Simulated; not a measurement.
Gas-phase electronic energies from the program, PBE0-D4/def2-TZVP geometries. CCSD(T)/CBS adds triple-zeta CCSD(T) − MP2 to the extrapolated MP2 energy (def2 sets, frozen cores). This one scheme is used for every species. DFT in def2-TZVPP. B3LYP here is the variant with VWN-RPA as its local correlation; programs differ in this. Each species was taken in one conformer, which may not be the lowest.

Consider the ligand exchange at the Si–N bond: `C=N[SiH2][SiH2]O` + H–F → `O[SiH2][SiH2]F` + `C=N`.

`C=N[SiH2][SiH2]O`:

Z-matrix (Å, degrees):
```
Si
N 1 1.756
Si 1 2.349 2 99.3
H 1 1.496 2 112.6 3 -123.7
H 1 1.487 2 106.8 3 116.8
C 2 1.258 1 125.5 3 124.5
O 3 1.652 1 104.2 2 29.8
H 3 1.486 1 114.1 2 148.4
H 3 1.491 1 110.5 2 -90.0
H 6 1.101 2 124.0 1 3.1
H 6 1.096 2 120.4 1 -177.1
H 7 0.963 3 113.3 1 -18.5
```

H–F:

```xyz
2

F    -0.013    0.333    0.317
H     0.013   -0.333   -0.317
```

`O[SiH2][SiH2]F`:

Cartesian coordinates in Å:
```
O -1.570 0.719 0.865
Si 0.068 0.670 0.640
Si 0.401 -0.983 -0.994
F 1.979 -1.091 -1.286
H -1.921 1.338 1.506
H 0.785 0.324 1.901
H 0.600 1.986 0.182
H -0.275 -0.644 -2.274
H -0.068 -2.318 -0.540
```

`C=N`:

Cartesian coordinates in Å:
```
C 0.264 0.149 -0.246
N -0.780 -0.509 0.013
H 0.900 0.636 0.502
H 0.576 0.252 -1.287
H -0.959 -0.529 1.018
```

| level | ΔE (eV) |
| --- | --- |
| PBE0-D4 | -0.79 |
| ωB97M-V | -0.89 |
| B2PLYP | -0.94 |
| PBE | -0.84 |
| B3LYP | -0.99 |
| MP2/def2-TZVPP | -0.82 |
| SCS-MP2/def2-TZVPP | -0.91 |
| HF/def2-QZVPP | -1.15 |

Question: What does CCSD(T)/CBS give? (An estimate is asked.)

Answer: Computed: -0.86 eV. The listed levels differ from it by 0.07, -0.03, -0.08, 0.02, -0.13, 0.04, -0.05, -0.29 eV.

Largest T1 diagnostic among the species: 0.013.

The D4 term adds +0.12 eV with B3LYP and +0.07 eV with PBE0; it sums over pairs of atoms, weighted by their polarisabilities, and B3LYP, whose exchange is more repulsive, gets the larger term. In def2-TZVPP, CCSD(T) changes the Hartree–Fock value by +0.26 eV (the triples alone add +0.05 eV) and MP2 changes it by +0.32 eV.

CCSD(T)/CBS has its own doubt, a few kJ/mol and more with outer-core shells, so smaller differences from it don't rank the levels.

Wall times of runs on species here (2 to 12 atoms): PBE0-D4/def2-TZVPP single point (4 runs), 0.15 to 3.6 s each on 2 to 4 threads; B97M-V/def2-TZVPP single point (3 runs), 0.45 to 11 s each on 2 to 4 threads; wB97M-V/def2-TZVPP single point (4 runs), 0.55 to 13 s each on 2 to 4 threads; PBE0-D4/def2-TZVP vibrational analysis (3 runs), 1.2 s to 3 min each on 2 to 4 threads; CCSD(T)/def2-QZVPP single point (3 runs), 0.75 to 28 s each on 2 threads, plus one NVIDIA H100 GPU for one of the runs; MP2/def2-QZVPP single point, 27 s on 4 threads. They ran on AMD EPYC 7R13 or Arm Neoverse V1 (where recorded). Some hosts and some GPUs were shared, so the times are rough. The program was a development build.
